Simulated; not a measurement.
The numbers below are computed, except where a source is named.
How relativity changes the ionisation of the uranium ion U+ ([Rn] 5f3 7s2) to U2+ ([Rn] 5f4). Spin-unpolarised spherical Kohn-Sham, PBE, point nucleus unless stated (finite: rms radius 5.8571 fm), a radial shooting solver on a logarithmic mesh with Libxc functionals. A level marked "c x" has the speed of light scaled by that factor and shares open shells by 2j + 1; other Dirac levels either fill j = l - 1/2 first or share by 2j + 1.

level                               E(U+) (hartree)  E(U2+) (hartree)  IE (eV)   HOMO  <r> HOMO (bohr)
non-rel.                                -25668.1527       -25668.0337    3.238     7s            4.143
scalar-rel.                             -27978.8642       -27978.4200   12.087     7s            3.690
scalar-rel., finite nucleus             -27961.1959       -27960.7530   12.051     7s            3.693
Dirac, 2j+1 shares                      -28082.6738       -28082.2230   12.265  7s1/2            3.695
Dirac, low j first                      -28082.7269       -28082.2875   11.958  7s1/2            3.700
Dirac, 2j+1 shares, finite nucleus      -28064.6578       -28064.2084   12.228  7s1/2            3.699
Dirac, c x 0.85                         -29518.4377       -29517.8257   16.653  5f7/2            1.627
Dirac, c x 1.5                          -26586.8032       -26586.5457    7.005  7s1/2            3.970

NIST Atomic Spectra Database: 11.6 eV (measured). The relativistic part of the total energy of U+ is -2397 hartree (Dirac, 2j+1 shares, finite nucleus), 9.3 % of the non-relativistic value. Spin polarisation and multiplet splitting of open shells are left out at every level.

Beside tabulated values, note that relativity, absent from the non-relativistic runs, is large for the heavy elements, and spin-unpolarised runs miss the spin-polarisation part of the exchange energy of open shells, and scalar-relativistic runs lack spin-orbit coupling.

Time and hardware: 16 timed runs behind this needed 0.16 to 0.32 s of wall time each (median 0.23 s), on one thread (processor not recorded).
